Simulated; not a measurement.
Correlation energies from several functionals, in hartree. Species: Sb3+ [Kr] 4d10 5s2; Si4+ [Ne]; Rn3+ [Hg] 6p3; Ge2+ [Ar] 3d10 4s2; Lr2+ [Rn] 5f14 7s1. All-electron calculation, non-relativistic Kohn-Sham, exchange-only PBE, spin-polarised, spherical densities, point nucleus. Program: a radial shooting solver on a logarithmic mesh with Libxc functionals. Every spin shell is full or empty, so the densities are truly spherical. Functionals are evaluated on that one density, not self-consistently.

| functional | Sb3+ | Si4+ | Rn3+ | Ge2+ | Lr2+ |
|---|---|---|---|---|---|
| PW92 | -4.7265 | -0.87655 | -8.8234 | -2.7667 | -11.004 |
| VWN5 | -4.7472 | -0.88107 | -8.8593 | -2.7797 | -11.047 |
| PZ | -4.7253 | -0.87389 | -8.8302 | -2.7631 | -11.018 |
| Wigner | -2.5869 | -0.53527 | -4.4457 | -1.6034 | -5.4789 |
| PBE | -2.6210 | -0.38934 | -5.1940 | -1.4544 | -6.6286 |
| P86 | -2.9719 | -0.44371 | -5.8369 | -1.6551 | -7.4145 |
| SCAN | -2.6173 | -0.37837 | -5.2214 | -1.4702 | -6.6969 |
| r2SCAN | -2.6328 | -0.38193 | -5.2403 | -1.4803 | -6.7002 |
| B95 | -3.2223 | -0.46936 | -6.4822 | -1.7605 | -8.3077 |
| Tao-Mo | -2.5350 | -0.35319 | -5.0810 | -1.3898 | -6.5115 |

Timing: 5 timed runs behind this took 0.15 to 0.52 s of wall time each (median 0.3 s), on one thread (processor not recorded).
